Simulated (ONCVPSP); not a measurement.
**boron ONCV: all-electron and pseudo phase curves**

```json
{
  "Element": "B (Z = 5)",
  "Generator": "ONCVPSP 4.0.1",
  "Type": "optimised norm-conserving Vanderbilt (ONCV)",
  "Functional": "Wu-Cohen",
  "Relativity": "scalar-relativistic",
  "Frozen core": "[He]",
  "Valence charge": "3",
  "Reference configuration": "2s2 2p1",
  "Partial waves": "2s: rc 1.50 bohr, ncon 4, nbas 8, qcut 5.6 1/bohr, 1 projector; 2p: rc 2.85 bohr, ncon 4, nbas 8, qcut 5 1/bohr, 3 projectors, debl 3.2 Ha",
  "Local potential": "polynomial inside 1.45 bohr (lpopt 5, dvloc0 0 Ha)",
  "Core correction": "none"
}
```

The phase is arctan(r·R′/R) of the radial function R(r), unwrapped; energies in Ha, scanned from -2 to 5 Ha. A pole is an energy at which the radial function vanishes at the test radius. The pseudo phase is shifted by a multiple of π to meet the all-electron one at the reference energy, and phase errors are pseudo minus all-electron; the curves can meet again beyond the range given. Levels narrower than the energy grid can be missing from the lists of poles.

Q: For each channel, where are the poles, and over which energies does the pseudopotential scatter like the atom?

A:

```csv
channel,radius (bohr),reference energy (Ha),"poles, all-electron","poles, pseudo",unbroken range about the reference energy with phases within 0.05 rad,phase error 1 Ha above the reference energy (rad)
s,1.52,-0.34,2.00,1.81,below 2.4,-0.006
p,2.89,-0.13,"0.08, 1.96","0.09, 2.00",below 0.5,+0.172
```

Phases in the s channel:

```
E (Ha)  all-electron  pseudo
 -1.98         0.871   0.864
 -1.62         0.687   0.679
 -1.26         0.385   0.378
 -0.90        -0.075  -0.079
 -0.54        -0.573  -0.574
 -0.18        -0.933  -0.933
  0.18        -1.155  -1.157
  0.54        -1.296  -1.300
  0.90        -1.392  -1.400
  1.26        -1.463  -1.476
  1.62        -1.520  -1.539
  1.98        -1.568  -1.597
  2.34        -1.613  -1.656
  2.70        -1.655  -1.724
  3.06        -1.700  -1.817
  3.42        -1.750  -1.971
  3.78        -1.812  -2.316
  4.14        -1.892  -3.214
  4.50        -2.010  -4.033
  4.86        -2.205  -4.336
```

Run time: the ONCVPSP run behind this needed 4.5 s (wall time) on one thread (processor not recorded).
